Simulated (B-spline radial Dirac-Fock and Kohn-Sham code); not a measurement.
## Total and shell-resolved photoionisation of U

System: neutral uranium in the configuration [Rn] 5f3 6d1 7s2.

Input of the calculation (task.json; shells as n, l, electrons):

```json
{"items": [{
  "Z": 92,
  "q": 0,
  "cfg": [[1, 0, 2], [2, 0, 2], [2, 1, 6], [3, 0, 2], [3, 1, 6], [3, 2, 10], [4, 0, 2], [4, 1, 6], [4, 2, 10], [4, 3, 14], [5, 0, 2], [5, 1, 6], [5, 2, 10], [5, 3, 3], [6, 0, 2], [6, 1, 6], [6, 2, 1], [7, 0, 2]],
  "A": 238,
  "rrms": 5.8571,
  "do": ["binding", "quiet", "photo"],
  "hv": [82.1, 86.0, 124.0, 129.0, 307.0, 391.0, 522.0, 749.0, 1850.0, 2060.0, 3160.0, 4210.0, 4260.0, 5040.0, 7190.0, 19300.0, 20200.0, 24200.0, 26900.0, 27600.0, 36500.0, 47400.0, 53600.0, 140000.0]
}]}
```

Command: `python xray_run.py task.json out`

Method: independent-particle photoionisation in a Dirac-Hartree-Slater potential with a Latter tail, all multipoles, thresholds from Dirac-Fock ΔSCF. Computed with a radial finite-basis atomic code.

Computed thresholds (eV): K 115597.9, L1 21770.0, L2 20954.4, L3 17172.6, M1 5563.2, M2 5194.9, M3 4315.9, M4 3735.8, M5 3559.9, N1 1454.8, N2 1288.3, N3 1057.2, N4 791.1, N5 748.6, N6 396.9, N7 386.3, O1 333.4, O2 266.7, O3 212.8, O4 112.1, O5 104.0, O6 6.34, O7 5.59, P1 55.29, P2 34.01, P3 24.86, P4 4.67, P5 4.41, Q1 5.24.

| photon energy (eV) | total (b) | K (%) | L (%) | M (%) | N (%) | O (%) | P (%) | Q (%) | tabulated (b) |
| --- | --- | --- | --- | --- | --- | --- | --- | --- | --- |
| 82.1 | 5.012e+06 | – | – | – | – | 78.4 | 21.4 | 0.2 | – |
| 86 | 4.406e+06 | – | – | – | – | 78.3 | 21.5 | 0.2 | – |
| 124 | 6.740e+06 | – | – | – | – | 94.2 | 5.7 | 0.1 | – |
| 129 | 5.868e+06 | – | – | – | – | 93.9 | 6.0 | 0.1 | – |
| 307 | 704900 | – | – | – | – | 88.0 | 11.6 | 0.3 | – |
| 391 | 736000 | – | – | – | 11.9 | 79.7 | 8.2 | 0.2 | – |
| 522 | 4.225e+06 | – | – | – | 87.2 | 11.7 | 1.0 | 0.0 | – |
| 749 | 3.465e+06 | – | – | – | 88.9 | 10.3 | 0.7 | 0.0 | – |
| 1850 | 872200 | – | – | – | 88.1 | 11.1 | 0.8 | 0.0 | 861100 |
| 2060 | 694100 | – | – | – | 87.6 | 11.6 | 0.8 | 0.0 | 686200 |
| 3160 | 269000 | – | – | – | 85.5 | 13.4 | 1.1 | 0.0 | 266200 |
| 4210 | 459200 | – | – | 69.8 | 25.4 | 4.4 | 0.4 | 0.0 | 459300 |
| 4260 | 445300 | – | – | 69.8 | 25.5 | 4.4 | 0.4 | 0.0 | 446100 |
| 5040 | 341700 | – | – | 73.6 | 22.0 | 4.0 | 0.4 | 0.0 | 340900 |
| 7190 | 157800 | – | – | 75.8 | 19.8 | 3.9 | 0.4 | 0.0 | 156600 |
| 19300 | 29880 | – | 57.6 | 31.9 | 8.4 | 1.9 | 0.3 | 0.0 | 29760 |
| 20200 | 26430 | – | 57.4 | 32.0 | 8.4 | 1.9 | 0.3 | 0.0 | 26300 |
| 24200 | 27000 | – | 74.0 | 19.5 | 5.1 | 1.2 | 0.2 | 0.0 | 27050 |
| 26900 | 20630 | – | 74.3 | 19.3 | 5.1 | 1.2 | 0.2 | 0.0 | 20670 |
| 27600 | 19310 | – | 74.4 | 19.2 | 5.1 | 1.2 | 0.2 | 0.0 | 19360 |
| 36500 | 9363 | – | 74.8 | 18.8 | 5.0 | 1.2 | 0.2 | 0.0 | 9380 |
| 47400 | 4704 | – | 75.1 | 18.6 | 4.9 | 1.2 | 0.2 | 0.0 | 4713 |
| 53600 | 3393 | – | 75.1 | 18.5 | 4.9 | 1.2 | 0.2 | 0.0 | 3399 |
| 140000 | 1108 | 77.0 | 17.4 | 4.2 | 1.1 | 0.3 | 0.1 | 0.0 | 1119 |

Tabulated values: Elam, Ravel and Sieber (2002) photoabsorption table (xraylib 4.2).

Run: 11 s of CPU time on 1 thread of Intel(R) Xeon(R) Platinum 8488C (shared host), peak memory 0.55 GiB.
